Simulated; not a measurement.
All-electron atom: Co3+ in [Ne] 3p6 3d6 4f2 (not the ground configuration).

All-electron calculation, scalar-relativistic Kohn-Sham, PBE, spin-unpolarised, spherical densities, finite nucleus; Fermi nuclear charge, rms radius 3.7875 fm. Program: a radial shooting solver on a logarithmic mesh with Libxc functionals.

Energy parts (Ry):
part                       energy
total                 -2760.43582
kinetic                2796.18469
electron-nucleus      -6498.22416
Hartree                1054.77485
exchange-correlation   -113.17120

Orbitals (lengths in bohr, moments of r in powers of bohr; r(max) is where P^2 peaks):
orbital  occ.  eigenvalue (Ry)     <r^2>   r(max)
1s          2        -564.1214  0.004245  0.03678
2s          2        -71.73829   0.07689   0.2130
2p          6        -62.28664   0.06197   0.1718
3s          0        -12.63538    0.6449   0.6602
3p          6         -9.87424    0.7004   0.6651
3d          6         -5.44783    0.8349   0.6232
4p          0         -2.60522     5.349    1.937
4f          2         -0.98394     15.61    3.312

The highest occupied level is 4f at -13.387 eV. The configuration is held as typed, so some empty levels lie below it. Summed over all electrons, <r^2> = 40.96 bohr^2, which gives a Langevin (diamagnetic) susceptibility term of -32.4 x 10^-6 cm^3/mol. The electron density at the nucleus is 1.716e+04 e/bohr^3 (large components only).

Run on one thread of a shared host, so times are rough (Intel(R) Xeon(R) Platinum 8488C): 0.09 s of CPU time, 0.09 s wall, 16 iterations on 2189 mesh points.
